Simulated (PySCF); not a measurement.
## Ce(NC)3 at several levels of theory

Computed with PySCF 2.14.0 (density fitting, no spin-orbit coupling) at the geometry relaxed with TPSS:

```xyz
7
Ce(NC)3 (singlet in the valence; each metal's 4f electrons, 1 of them, lie in its core potential, out of spins and levels)
Ce    0.0000    0.0000    0.0000
N     2.3276    0.0000    0.0000
C     3.5250    0.0000    0.0000
N    -1.1638    2.0157    0.0000
C    -1.7625    3.0527    0.0000
N    -1.1638   -2.0157    0.0000
C    -1.7625   -3.0528    0.0000
```

```
    level                                                 basis    state  HOMO (eV)  gap (eV)  charge on Ce1 (e)  population of f-type functions on Ce1 (polarisation alone where 4f lies in the core)  dipole about the centre of mass (D)  largest force component (eV/Å)
     TPSS     Ce lcecp-1-SVP with ECP47, N def2-SVP, C def2-SVP  singlet      -7.22      3.25               1.41                                                                                  0.06                                 0.00                            0.01
    wB97X                                              the same  singlet     -11.20      9.81               1.52                                                                                  0.06                                 0.00                            1.32
      PBE                                              the same  singlet      -7.03      2.81               1.30                                                                                  0.06                                 0.00                            0.33
CAM-B3LYP                                              the same  singlet     -10.11      7.45               1.45                                                                                  0.06                                 0.00                            1.58
     TPSS  Ce lcecp-1-TZVP with ECP47, N def2-TZVP, C def2-TZVP  singlet      -7.37      3.42               1.78                                                                                  0.07                                 0.00                            0.90
```

In the lcecp rows the 4f levels are missing from HOMO and gap, and the state counts the valence alone.

Charges are Mulliken's, which hang on the basis. The relaxation used the grid (50, 194), these runs (75, 302) or, all-electron (x2c bases, spin-free X2C Hamiltonian), (99, 590).

**Question.** What does HF with Ce lcecp-1-SVP with ECP47, N def2-SVP, C def2-SVP give here?

**Answer.** state singlet, HOMO (eV) -12.60, gap (eV) 11.79, charge on Ce1 (e) 1.86, population of f-type functions on Ce1 (polarisation alone where 4f lies in the core) 0.06, dipole about the centre of mass (D) 0.00, largest force component (eV/Å) 3.74. Time: 3.8 s on 2 threads of Arm Neoverse V1, with other jobs on the host, from an already converged density.

In the first row's basis the gap widens with exact exchange: 2.8 to 3.2 eV for PBE, TPSS (none); 7.5 to 11.8 eV for CAM-B3LYP, wB97X, Hartree–Fock (rising or full at long range).

No frequency check is given that shows the relaxed geometry to be a minimum. An lcecp potential fixes the number of 4f electrons, so in runs with it no electron can move into or out of that shell.
